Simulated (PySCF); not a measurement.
Substituent chemical shifts

Parent skeleton `[GaH3-:1][AsH3+:2]`; one hydrogen on atom 2 is replaced by X. Hydrogens on one atom are averaged.

PySCF calculation with geometry from PBE0-D3(BJ)/def2-SVP and NMR shieldings at PBE0/pcSseg-1/GIAO; no relativistic terms, fast rotation and ring inversion assumed for equivalent nuclei, single conformer, no solvent.

Shifts are taken against calculated references (same method and geometry level): GaH4- for ⁷¹Ga (1710.18 ppm); AsH3 for ⁷⁵As (1910.42 ppm); TMS for ¹H (31.27 ppm).

Parent (X = H): Ga1 128.2, As2 143.5, H(Ga1) 4.14, H(As2) 3.53 ppm. Effects are Δδ = δ(X) − δ(H), positive for deshielding.

Problem. Give Δδ (ppm) for X = CH3, allyl, nPr, iPr.

Solution. 
```tsv
X	SMILES	Ga1	As2	H(Ga1)	H(As2)
CH3	C[AsH2+][GaH3-]	-17.6	+167.9	-0.21	+0.44
allyl	C=CC[AsH2+][GaH3-]	-19.9	+203.3	-0.14	+0.48
nPr	CCC[AsH2+][GaH3-]	-21.7	+234.8	-0.22	+0.33
iPr	CC(C)[AsH2+][GaH3-]	-30.2	+282.7	-0.25	+0.32
```

Problem. Which position responds most, and to which substituents?

Solution. As2: from +167.9 ppm with CH3 to +282.7 ppm with iPr.

Time and hardware: 5 timed runs behind this (PBE0/pcSseg-1 NMR shielding; inputs of 8 to 17 atoms) needed 9.8 to 51 s of wall time each (median 24 s), on one thread (processor not recorded).
